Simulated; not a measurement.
`N[SiH](O)CCl` + H–F → `O[SiH](F)CCl` + NH₃  (ligand exchange at the Si–N bond)

Calculated with an electronic-structure code (gas phase, PBE0-D4/def2-TZVP geometries, no zero-point term in ΔE). CCSD(T)/CBS adds triple-zeta CCSD(T) − MP2 to the extrapolated MP2 energy (def2 sets, frozen cores). This one scheme is used for every species. One conformer a species, not always the lowest.

`N[SiH](O)CCl`:

```xyz
11

N     0.575    0.950   -1.224
Si    0.246    0.525    0.394
O    -1.131    1.112    1.077
C     0.176   -1.356    0.422
Cl   -1.203   -1.877   -0.608
H     0.118    0.460   -1.977
H     0.790    1.900   -1.480
H     1.326    1.048    1.261
H    -1.959    0.812    0.698
H    -0.011   -1.750    1.421
H     1.073   -1.823    0.017
```

H–F:

```xyz
2

F    -0.431   -0.160    0.026
H     0.431    0.160   -0.026
```

`O[SiH](F)CCl`:

Z-matrix (Å, degrees):
```
Si
F 1 1.594
C 1 1.874 2 106.7
O 1 1.624 2 111.4 3 -121.0
H 1 1.475 2 107.9 3 121.2
Cl 3 1.791 1 108.8 2 -74.6
H 3 1.091 1 111.8 2 167.0
H 3 1.090 1 112.5 2 44.4
H 4 0.961 1 116.8 2 76.6
```

NH₃:

Z-matrix (Å, degrees):
```
N
H 1 1.013
H 1 1.013 2 107.1
H 1 1.013 2 107.1 3 -114.5
```

| species | CCSD(T)/CBS(def2) energy (Eh) |
| --- | --- |
| `N[SiH](O)CCl` | -920.49367 |
| H–F | -100.39570 |
| `O[SiH](F)CCl` | -964.41263 |
| NH₃ | -56.50880 |

Work out ΔE.

ΔE = (-964.41263) + (-56.50880) − (-920.49367) − (-100.39570) = -0.03206 Eh = -84.2 kJ/mol.

Largest T1 diagnostic among the species: 0.011.

The D4 term adds +7.1 kJ/mol with B3LYP and +3.9 kJ/mol with PBE0; it sums over pairs of atoms, weighted by their polarisabilities, and B3LYP, whose exchange is more repulsive, gets the larger term. In def2-TZVPP, CCSD(T) changes the Hartree–Fock value by +14.7 kJ/mol (the triples alone add +2.0 kJ/mol) and MP2 changes it by +17.7 kJ/mol.

B3LYP here is the variant with VWN-RPA as its local correlation; programs differ in this.

Wall times of runs on species here (2 to 11 atoms): PBE0-D4/def2-TZVPP single point (4 runs), 0.15 to 3.8 s each; PBE0-D4/def2-TZVP vibrational analysis (3 runs), 1.2 s to 2 min each; PBE0-D4/def2-TZVP relaxation (4 runs), 0.76 to 40 s each; CCSD(T)/def2-TZVPP single point (4 runs), 0.25 s to 3.4 min each. They ran on 2 to 4 threads of AMD EPYC 7R13 or Arm Neoverse V1 (where recorded). Some hosts were shared, so the times are rough. The program was a development build.
